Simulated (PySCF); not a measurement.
C5H10SSi2.
Numbering: `[CH:1]#[C:2][SiH2:3][C@H:4]1[CH2:5][CH2:6][S:7][SiH2:8]1`

Definitions: NICS(0) = −σiso at the ring centroid; NICS(1) = −σiso and NICS(1)zz = −σzz at ±1 Å along the ring normal z. Level: GIAO PBE0/pcSseg-1 (PySCF, non-relativistic, gas phase) on the GFN2-xTB geometry, one conformer.

Ring bond lengths (Å), with Mayer bond orders in brackets: C4–C5 1.529 (1.00), C5–C6 1.519 (1.03), C6–S7 1.833 (1.00), S7–Si8 2.142 (0.99), Si8–C4 1.904 (0.88).

Task: Give the NICS values of each ring in ppm.

Result: 
| ring | type | NICS(0) | NICS(1), two faces | NICS(1)zz, two faces | rms pucker (Å) | centre to ring atoms, mean (Å) |
| --- | --- | --- | --- | --- | --- | --- |
| C4–C5–C6–S7–Si8 | 5-membered ring with S and Si; formal bonds all single | -7.5 | -5.1 / -4.5 | -3.6 / -3.6 | 0.20 | 1.48 |

Task: What do they say, and how far can they be read as aromaticity?

Result: 
- C4–C5–C6–S7–Si8: mean NICS(1)zz -3.6 ppm, shielded. C4, C5, C6, Si8 have four or more neighbours, so the value isn't read as a sign of a π ring current.

Task: At the first NICS(1) probe listed for ring C4–C5–C6–S7–Si8, 1 Å off the ring, what do the in-plane components average?

Result: The isotropic value is a third of the trace: (3 × -5.1 − (-3.6))/2 = -5.8 ppm.

Task: What are the shieldings of the ring atoms and their hydrogens in the same run (means over atoms taken as equivalent)?

Result: 
```csv
atoms,environment,σ isotropic (ppm),"principal values of the symmetric part, first atom (ppm)"
C4,sp3 carbon bound to silicon,172.8,"154.2, 170.8, 193.3"
C5,ring CH2 carbon,149.6,"128.3, 151.1, 169.2"
C6,sp3 carbon bound to sulfur,144.8,"107.1, 159.2, 168.0"
S7,sulfur bonded to C and Si,670.2,"492.5, 604.8, 913.2"
Si8,SiH2 silicon,360.2,"298.1, 364.3, 418.2"
H on C4,methine hydrogen,31.13,"27.0, 28.4, 38.0"
H on C5,methylene hydrogen,29.04,"22.3, 28.8, 36.1"
H on C5,methylene hydrogen,30.43,"25.0, 29.6, 36.7"
H on C6,methylene hydrogen,28.99,"22.8, 27.5, 36.7"
H on C6,methylene hydrogen,28.58,"21.8, 27.0, 37.0"
H on Si8,Si–H hydrogen,27.03,"22.9, 24.9, 33.3"
H on Si8,Si–H hydrogen,26.82,"22.6, 24.3, 33.5"
```

The PBE0/pcSseg-1 NMR shielding run behind this (18 atoms in its input) took 73 s of wall time on one thread of Arm Neoverse N1, with a peak memory of 0.86 GiB. The host was shared with other jobs.
